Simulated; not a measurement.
**Appearance energy of a fragment ion: C2HF3O2 → [CF3]+ + CHO2 + e⁻**

Species: C2HF3O2 (trifluoroacetic acid) `O=C(O)C(F)(F)F`, singlet; [CF3]+ `F[C+](F)F`, singlet; CHO2 `O=[C]O`, doublet. 

Shapes, held fixed at every level: PBE0-D4/def2-TZVP. Flexible molecules stand in one conformer, not always the lowest. Programs: an electronic-structure code. Electronic energies: no zero-point or thermal term.

```tsv
level	kind	ΔE (eV)	less CCSD(T)/CBS estimate	core time (sum over the molecules)
SPW92/def2-TZVPP	LDA	+13.30	+0.19	6.4 s
PBE-D4/def2-TZVPP	GGA	+12.71	-0.40	12 s
wB97M-V/def2-TZVPP	range-separated hybrid	+12.94	-0.17	50 s
MP2/def2-TZVPP	perturbation theory	+12.93	-0.18	–
CCSD(T)/def2-SVP	coupled cluster or CI	+12.68	-0.43	33 s
CCSD(T)/def2-TZVPP	coupled cluster or CI	+12.88	-0.23	14 min
CCSD/def2-TZVPP	coupled cluster or CI	+12.87	-0.24	–
CCSD(T)/CBS estimate	coupled cluster or CI	+13.11	0.00	17 min
```

The highest level, CCSD(T)/CBS estimate, gives ΔE = +13.11 eV; the levels span +12.68 to +13.30. The column of differences is taken from that level and isn't an error. No measured value is set beside it here. Open shells run unrestricted unless RO is named. The CBS estimate extrapolates MP2 from def2-TZVPP and def2-QZVPP and adds CCSD(T) − MP2 in the triple-zeta set, cores frozen. The onset seen in experiment also holds zero-point changes and kinetic shifts. Core time is wall time times threads, on shared x86 and Arm servers, and rough.

Timing: 18 of the runs behind this (inputs of 4 to 8 atoms) took 0.65 s to 3.3 min of wall time each (median 5.1 s), on 2 to 4 threads of Arm Neoverse V2 (where recorded). For example: PBE-D4/def2-TZVPP single point (3 runs), 1.4 to 1.8 s each; PBE0-D4/def2-TZVP vibrational analysis (3 runs), 13 to 99 s each. This isn't a like-for-like benchmark. Some hosts were shared, and the program was a development build.
